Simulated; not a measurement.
Reactions of C3H6BN (`BC1C=CN1`).

Gas-phase electronic energies from the program, PBE0-D4/def2-TZVP geometries. CCSD(T)/CBS adds triple-zeta CCSD(T) − MP2 to the extrapolated MP2 energy (def2 sets, frozen cores). This one scheme is used for every species. For As outer-core shells are correlated without core-valence functions, which leaves a few kJ/mol of doubt a bond. Scalar relativity is left out up to krypton. One conformer a species, not always the lowest.

| reaction | CCSD/CBS(def2) (kJ/mol) |
| --- | --- |
| `BC1C=CN1` + `[NH2][AlH][OH]` → `B[O][AlH][NH2]` + `C1=CNC1` | -122 |
| `BC1C=CN1` + `OC[AsH2]` → `B[AsH]CO` + `C1=CNC1` | -6 |
| `BC1C=CN1` + `N[SiH]([SiH3])S` → `BN[SiH]([SiH3])S` + `C1=CNC1` | -121 |
| `BC1C=CN1` + `[BH2][AlH][OH]` → `B[O][AlH][BH2]` + `C1=CNC1` | -121 |
| `BC1C=CN1` + `B1N[SiH2]1` → `BN1B[SiH2]1` + `C1=CNC1` | -68 |
| `BC1C=CN1` + `[OH][Al]([OH])[F]` → `B[O][Al]([OH])[F]` + `C1=CNC1` | -118 |

Task: Give the CCSD(T)/CBS values in the same order. (Best estimate.)

Result: Computed: -112, 2, -115, -111, -59, -108 kJ/mol.

Largest T1 diagnostic: 0.015, for `BC1C=CN1`.

Wall times of runs on species here (6 to 13 atoms): PBE0-D4/def2-TZVP relaxation (14 runs), 9 to 55 s each; PBE0-D4/def2-TZVP vibrational analysis (13 runs), 46 s to 2.8 min each. They ran on 2 to 4 threads of various Arm Neoverse and Intel Xeon processors (where recorded). Some hosts were shared, and the program was a development build.
